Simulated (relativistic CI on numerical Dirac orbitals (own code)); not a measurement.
Radial Dirac CI calculation of Yb21+.

Command:

```sh
python run_levels.py task.json out
```

Input:

```
atom Yb  Z=70  charge=21  electrons=49
nucleus A=174  rms_radius_fm=5.3108
hamiltonian dirac-coulomb  breit=on  qed=on  c_scale=1
orbitals kli  potential=per-configuration
slater_scale 0.6
correlation none
mixing on
grid step=0.0125 r_max=13.65
scf mixing=0.4 start=previous max_iterations=150 tolerance=2e-08 node_fill=0.05
configurations
  [Kr] 4d10 4f3
  [Kr] 4d10 4f2 5s
end
```

Output:

```
SCF 1: [Kr] 4d10 4f3
 iter      energy (Ha)   residual   last orbital (Ha)
    1    -13837.138207   4.03e+00    -15.35581
    2    -13885.810266   1.52e+00    -18.01690
    3    -13897.709498   8.83e-02    -20.97092
    4    -13897.793767   2.62e-02    -20.98138
    5    -13897.795531   3.24e-03    -20.94239
    6    -13897.795537   2.84e-04    -20.92710
    7    -13897.795542   7.58e-05    -20.92820
    8    -13897.795541   1.51e-06    -20.92856
    9    -13897.795541   7.90e-07    -20.92855
   10    -13897.795541   1.20e-08    -20.92855
SCF 2: [Kr] 4d10 4f2 5s
 iter      energy (Ha)   residual   last orbital (Ha)
    1    -13895.539001   4.56e-02    -18.89136
    2    -13895.570070   2.59e-02    -18.82590
    3    -13895.579217   9.10e-03    -18.73653
    4    -13895.579223   4.06e-04    -18.69523
    5    -13895.579245   1.45e-04    -18.69473
    6    -13895.579250   2.32e-06    -18.69496
    7    -13895.579250   2.18e-07    -18.69495
    8    -13895.579250   3.39e-08    -18.69495
    9    -13895.579250   3.72e-10    -18.69495
orbital energies (Ha): 3d5/2 -77.9426  4s -38.5499  4p1/2 -35.3491  4p3/2 -33.2892  4d3/2 -27.9880  4d5/2 -27.5799  4f5/2 -21.0203  4f7/2 -20.9285
configuration averages (Ha): Dirac-Coulomb, Breit, QED
  4f3                         -13897.795541   14.122490    9.548520
  4f2 5s                      -13895.579250   14.137567    9.559825
levels: no., configuration, term, J, E (cm-1), weight
   1 4f3                    4I*  9/2              0.0  0.81
   2 4f3                    4I*  11/2         13096.4  0.94
   3 4f3                    4F*  3/2          21089.8  0.59
   4 4f3                    4I*  13/2         23673.5  0.89
   5 4f3                    2H*  9/2          26747.5  0.36
   6 4f3                    4F*  5/2          29714.2  0.63
   7 4f3                    4I*  15/2         32437.4  0.74
   8 4f3                    4S*  3/2          33234.8  0.58
   9 4f3                    2G*  7/2          33573.5  0.47
  10 4f3                    4G*  5/2          34333.2  0.67
  11 4f3                    4G*  7/2          40515.9  0.66
  12 4f3                    2K*  13/2         42946.8  0.85
  13 4f3                    4F*  9/2          43668.4  0.60
  14 4f3                    2H*  11/2         44161.8  0.67
lowest total energy -13874.382851 Ha
end: converged
```

Against the reference input this run has: end of the grid at 13.65 bohr, Slater scale 0.6, start potential previous. The reference run ends at -13874.475721 Ha with Breit and QED terms.
